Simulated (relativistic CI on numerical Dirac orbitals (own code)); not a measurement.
## Cubic crystal-field splitting of Lr⁴⁺ by operator equivalents

Problem. Lr⁴⁺ (5f13) sits in a cubic field with the Wybourne parameters B⁴₀ = -6820 and B⁶₀ = 1440 cm⁻¹. Find the levels of its ground J multiplet, neglecting the mixing with the other J.

Working.
1. One f hole has the ground level ²F7/2 with g_J = 8/7 and the Stevens factors β = −2/1155 and γ = 4/27027.
2. Stevens form: B₄ = β B⁴₀/8 = 1.4762 and B₆ = γ B⁶₀/16 = 0.01332 cm⁻¹, in H = B₄(O₄⁰ + 5O₄⁴) + B₆(O₆⁰ − 21O₆⁴).
3. For J = 7/2 the eigenvalues are E(Γ6) = 840B₄ − 25200B₆ = 904.3, E(Γ7) = −1080B₄ − 15120B₆ = -1795.7 and E(Γ8) = 120B₄ + 20160B₆ = 445.7 cm⁻¹.
4. Order and energies above the lowest: Γ7 0.0, Γ8 2241.4, Γ6 2700.0 cm⁻¹. A Γ7 ground doublet has the isotropic |g| = 3.429.

Check. Diagonalising spin-orbit coupling (free-ion gap 20705 cm⁻¹, from a Dirac-Coulomb-Breit calculation) and field together in all 14 states gives Γ7 0.0, Γ8 2374.5, Γ6 2838.7 cm⁻¹, with |g| = 3.504. The other multiplet starts at 21479 cm⁻¹; the differences from the hand values come from J mixing and grow with the ratio of the field to that gap.
